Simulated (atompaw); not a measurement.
**Building the PAW (atompaw) potential for sulfur (S) (PBE, scalar-relativistic).**

- Element: S
- Generator: atompaw 4.2.0.5
- Type: PAW
- Functional: PBE
- Relativity: scalar-relativistic
- Frozen core: [Ne]
- Valence charge: 6
- Reference configuration: 3s2 3p4
- Partial waves: 3s (bound): rc 1.20 bohr; 3s channel at -0.05 Ry: rc 1.10 bohr; 3p (bound): rc 1.20 bohr; 3p channel at 0.65 Ry: rc 1.20 bohr; 3d channel at 0.05 Ry: rc 1.20 bohr; 3d channel at 1.2 Ry: rc 1.05 bohr
- Local potential: bessel scheme, radius 0.90 bohr
- Core correction: smooth core density matched at 0.90 bohr
- Augmentation charge: besselshape compensation charge, radius 0.95 bohr; PAW radius 1.20 bohr; waves and projectors: custom polynom2 7 10 vanderbiltortho

All-electron outer shells of the reference configuration (PBE, scalar-relativistic, ld1.x):

```json
{"shell": "2s", "level (eV)": "-211.71", "outermost node (bohr)": "0.13", "outermost maximum (bohr)": "0.39"}
{"shell": "2p", "level (eV)": "-156.51", "outermost node (bohr)": "–", "outermost maximum (bohr)": "0.33"}
{"shell": "3s", "level (eV)": "-17.26", "outermost node (bohr)": "0.60", "outermost maximum (bohr)": "1.40"}
{"shell": "3p", "level (eV)": "-7.01", "outermost node (bohr)": "0.58", "outermost maximum (bohr)": "1.61"}
```

Question: Does the generator finish with these settings?

Answer: Yes, a potential is produced.

Question: Estimate the cutoffs (Ry, on a coarse ladder) from which the occupation-weighted sum of valence levels, in a spherical-Bessel basis at the reference potential, stays within 10 and 1 mRy of its value at 400 Ry.

Answer: 21 Ry and 200 Ry.

Question: What does a ghost test show?

Answer: No extra level below or beside the all-electron valence levels (s, p, d, f tested).

Question: Is the overlap operator S = 1 + Σ q|β⟩⟨β| positive definite (Bessel basis up to 400 Ry)?

Answer: Yes: its lowest eigenvalue is 0.61 (s channel).

Question: Which valence shell sets the plane-wave cutoff?

Answer: 3s: its level needs 30 Ry to come within 1 mRy, against 15 Ry for 3p.

Run time: the atompaw run behind this needed 1.7 s on one thread (processor not recorded).
